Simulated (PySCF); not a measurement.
These compounds are isomers of formula C8H10F2.

A. SMILES C=C(/C=C\F)C(=C)CCF
B. SMILES FC(F)[C@@H]1C[C@@H]2C=C[C@H]1C2
C. SMILES C=CC(=C)C(=C)CC(F)F
D. `C=C/C(C=C(F)F)=C\CC`

Spectrum 1. ¹³C{¹H} NMR (computed): δ 158.2 (CH), 153.2 (C), 151.4 (C), 123.9 (CH2), 123.5 (CH2), 121.1 (CH), 86.3 (CH2), 48.0 (CH2).

Spectrum 2. ¹³C{¹H} NMR (computed): δ 158.1 (C), 148.0 (C), 146.6 (CH), 127.6 (CH2), 127.2 (CH2), 123.7 (CH2), 121.4 (CH), 51.9 (CH2).

Spectrum 3. ¹³C{¹H} NMR (computed): δ 168.6 (C), 142.2 (CH), 138.9 (CH), 135.4 (C), 129.0 (CH2), 90.1 (CH), 26.8 (CH2), 16.3 (CH3).

Spectrum 4. ¹³C{¹H} NMR (computed): δ 147.5 (CH), 142.0 (CH), 128.1 (CH), 53.9 (CH2), 47.6 (CH), 46.5 (CH), 45.6 (CH), 29.5 (CH2).

How the numbers were obtained: geometry: GFN2-xTB, NMR shieldings at PBE0/pcSseg-1/GIAO, in PySCF 2.14.0 with density-fitted response routines (rapidly exchanging positions averaged, no solvent model, relativity neglected, one computed conformer).

Chemical shifts δ = σref − σ; ¹³C (σref 186.93) vs TMS, all at this level. Splittings of carbon signals by F and P are missing where no couplings were computed. Shifts are as computed. Against solution values, carbons near 30 ppm lie about +3 ppm off and those near 130 ppm about +5 ppm. Of 1211 compounds with measured shifts, 218 miss one by over three times the rms of a fit or turn the order of signals round; such compounds aren't used in these exercises.

Q: Match each spectrum to its structure.

A: 1–A, 2–C, 3–D, 4–B.

- Spectrum 1 (A): 8 ¹³C signals; δC 158.2 is an alkene CH; δC 153.2 is a fully substituted alkene carbon.
- Spectrum 2 (C): 8 ¹³C signals; δC 158.1 is a fully substituted alkene carbon; δC 148.0 is a fully substituted alkene carbon.
- Spectrum 3 (D): 8 ¹³C signals; δC 142.2 is an alkene CH; δC 138.9 is an alkene CH.
- Spectrum 4 (B): 8 ¹³C signals; δC 147.5 is an alkene CH; δC 142.0 is an alkene CH.

Cost: 4 timed runs behind this (PBE0/pcSseg-1 NMR shielding; inputs of 20 atoms) took 36 s to 3.6 min of wall time each, on one thread of Arm Neoverse V2 or Intel Xeon at 2.5 GHz (where recorded). Some hosts were shared with other jobs.
